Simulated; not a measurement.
Species: Cr3+. Configuration: [Ar] 3d3 (the NIST ground configuration). Method: scalar-relativistic Kohn-Sham, r2SCAN, spin-polarised, spherical densities, finite nucleus; open shells are filled with parallel spins first; meta-GGA in the generalised Kohn-Sham scheme; Fermi nuclear charge, rms radius 3.6452 fm; computed with a radial shooting solver on a logarithmic mesh with Libxc functionals.

Radial electron density D(r) = 4 pi r^2 rho(r):

```
   r/bohr * D(r) (the largest magnitude, 31.5, reaches the edge; | marks zero)
 0.003104 | *
 0.004009 |  *
 0.005221 |    *
 0.006798 |      *
 0.008781 |          *
  0.01143 |               *
  0.01477 |                      *
  0.01923 |                              *
  0.02484 |                                      *
  0.03235 |                                              *
  0.04212 |                                                 *
  0.05441 |                                                *
  0.07085 |                                          *
  0.09153 |                                      *
   0.1192 |                                        *
    0.154 |                                                *
   0.2005 |                                                      *
    0.261 |                                                *
   0.3372 |                               *
   0.4391 |                  *
   0.5672 |                  *
   0.7385 |                      *
    0.954 |                   *
    1.242 |          *
    1.617 |   *
    2.089 |*
    2.721 *
    3.514 *
    4.576 *
```

D(r) has 3 maxima, at r = 0.0442, 0.204, 0.769 bohr, and minima at 0.0984, 0.499 bohr, inside which lie 2.13, 10.54 electrons.

Run time: the calculation behind this took 0.18 s on one thread (processor not recorded).
